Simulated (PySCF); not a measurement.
Ligand exchange on a metal centre used in film growth or etching (Zr Cl-OCH3). Gas-phase values, no solvent. One relaxed conformer stands for each flexible species; it need not be the lowest.

The HOMO–LUMO gap from two functionals at the same geometries (r2SCAN-D4/def2-SVP), both in PySCF: PBE-D3(BJ)/def2-TZVP and B3LYP-D3(BJ)/def2-TZVP. B3LYP has the VWN-RPA correlation part, as in Gaussian. 

```tsv
species	PBE-D3(BJ)/def2-TZVP (eV)	B3LYP-D3(BJ)/def2-TZVP (eV)
0 of 4 Cl replaced by OCH3	4.82	6.48
1 of 4 Cl replaced by OCH3	5.02	6.77
2 of 4 Cl replaced by OCH3	5.15	6.98
4 of 4 Cl replaced by OCH3 ([Zr(OCH3)4])	5.47	7.17
```

Over these rows, drawn at random from the members with no instability flagged (it was tested for open shells, ions and some series alone), PBE minus B3LYP-D3(BJ): mean -1.74 eV, from -1.83 eV to -1.67 eV.
